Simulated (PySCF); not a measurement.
Compound: Au(NCMe)(vinyl), C4H6AuN (singlet state).
Structure used (PBE0-D3(BJ)/def2-SVP), in Å, numbered top down from 1:
```xyz
12
C4H6AuN angstrom
Au    -0.0434   -0.2437   -0.9566
N     -0.0432   -0.2508    1.1121
C     -0.0547   -0.2645    2.2651
C     -0.0700   -0.2801    3.7125
H     -0.3285   -1.2861    4.0728
H     -0.8149    0.4370    4.0868
H      0.9207   -0.0037    4.1012
C     -0.0494   -0.2512   -2.9464
C      0.2216    0.7887   -3.7485
H     -0.2989   -1.2011   -3.4423
H      0.4811    1.7807   -3.3638
H      0.1951    0.6919   -4.8420
```

Method: PBE0-D3(BJ)/def2-SVP geometry optimisation, gas phase, def2 core potentials past Kr (PySCF 2.14.0).

Masses are those of the commonest isotopes; rigid-rotor values at the optimised geometry. The values belong to one conformer.

Problem. Give the principal moments of inertia and the rotational constants in MHz.

Solution. Ia = 18.74, Ib = 676.79, Ic = 692.29 u·Å²; 505379 MHz·u·Å²/I gives A = 26970, B = 746.7, C = 730.0 MHz.

Problem. Classify the top.

Solution. A near-prolate asymmetric top; Ray's κ = -0.999.

Problem. What does the inertial defect say?

Solution. Not planar: Δ = Ic − Ia − Ib = -3.24 u·Å². For a rigid frame Δ = −2 Σ m c², so Σ m c² = 1.62 u·Å² lies off the ab plane, practically all of it from hydrogen. The atom farthest from that plane is 0.90 Å away.

Problem. Where do the levels up to J = 5 lie, in MHz?

Solution. Above 0(0,0):
J = 1: 1(0,1) 1477, 1(1,1) 27700, 1(1,0) 27716
J = 2: 2(0,2) 4430, 2(1,2) 30636, 2(1,1) 30687, 2(2,1) 109356, 2(2,0) 109356
J = 3: 3(0,3) 8860, 3(1,3) 35042, 3(1,2) 35142, 3(2,2) 113786, 3(2,1) 113786, 3(3,1) 244943, 3(3,0) 244943
J = 4: 4(0,4) 14767, 4(1,4) 40915, 4(1,3) 41082, 4(2,3) 119693, 4(2,2) 119693, 4(3,2) 250850, 4(3,1) 250850, 4(4,1) 434469, 4(4,0) 434469
J = 5: 5(0,5) 22151, 5(1,5) 48257, 5(1,4) 48508, 5(2,4) 127076, 5(2,3) 127077, 5(3,3) 258233, 5(3,2) 258233, 5(4,2) 441853, 5(4,1) 441853, 5(5,1) 677935, 5(5,0) 677935

Problem. Which lines would a microwave search look for?

Solution. The dipole components are |μa| = 8.44 D, |μb| = 0.34 D, |μc| = 0.00 D; the mirror of this Cs structure is the ab plane, so μc vanishes by symmetry (the 0.01 D computed is a residue) and there are no c-type lines. The squared components, which scale the intensities, stand as 1.00 : 0.00 (a : b). Some lines, for components of 0.1 D or more:

```json
{"type": "a", "branch": "R", "J(Ka,Kc)": "1(0,1) ← 0(0,0)", "MHz": "1477", "lower level (cm⁻¹)": "0.000"}
{"type": "a", "branch": "R", "J(Ka,Kc)": "2(1,2) ← 1(1,1)", "MHz": "2937", "lower level (cm⁻¹)": "0.924"}
{"type": "a", "branch": "R", "J(Ka,Kc)": "2(0,2) ← 1(0,1)", "MHz": "2953", "lower level (cm⁻¹)": "0.049"}
{"type": "a", "branch": "R", "J(Ka,Kc)": "2(1,1) ← 1(1,0)", "MHz": "2970", "lower level (cm⁻¹)": "0.925"}
{"type": "b", "branch": "Q", "J(Ka,Kc)": "1(1,0) ← 1(0,1)", "MHz": "26240", "lower level (cm⁻¹)": "0.049"}
{"type": "b", "branch": "Q", "J(Ka,Kc)": "2(1,1) ← 2(0,2)", "MHz": "26256", "lower level (cm⁻¹)": "0.148"}
{"type": "b", "branch": "R", "J(Ka,Kc)": "1(1,1) ← 0(0,0)", "MHz": "27700", "lower level (cm⁻¹)": "0.000"}
{"type": "b", "branch": "R", "J(Ka,Kc)": "2(1,2) ← 1(0,1)", "MHz": "29160", "lower level (cm⁻¹)": "0.049"}
{"type": "b", "branch": "Q", "J(Ka,Kc)": "2(2,0) ← 2(1,1)", "MHz": "78669", "lower level (cm⁻¹)": "1.024"}
{"type": "b", "branch": "Q", "J(Ka,Kc)": "2(2,1) ← 2(1,2)", "MHz": "78719", "lower level (cm⁻¹)": "1.022"}
{"type": "b", "branch": "R", "J(Ka,Kc)": "2(2,1) ← 1(1,0)", "MHz": "81639", "lower level (cm⁻¹)": "0.925"}
{"type": "b", "branch": "R", "J(Ka,Kc)": "2(2,0) ← 1(1,1)", "MHz": "81656", "lower level (cm⁻¹)": "0.924"}
```

Problem. Estimate the classical rotational partition function at 10 K, 50 K and 298.15 K.

Solution. Point group Cs, symmetry number σ = 1; q = (√π/σ)·√((kT/h)³/(ABC)), k/h = 20836.6 MHz/K: 1390 at 10 K, 15500 at 50 K, 226000 at 298.15 K.

No PBE0-D3(BJ)/def2-SVP frequencies stand behind this structure, so it isn't proved a minimum. No vibrational averaging or centrifugal distortion is included, and the geometry carries the error of its method. A rigid rotor knows nothing of internal rotation, which can split or shift real lines. Quadrupole hyperfine structure (14N) is left out.

The PBE0-D3(BJ)/def2-SVP geometry optimisation behind this (12 atoms in its input) needed 67 s on one thread of Arm Neoverse V1, with a peak memory of 0.57 GiB. The host was shared, so the time is rough.
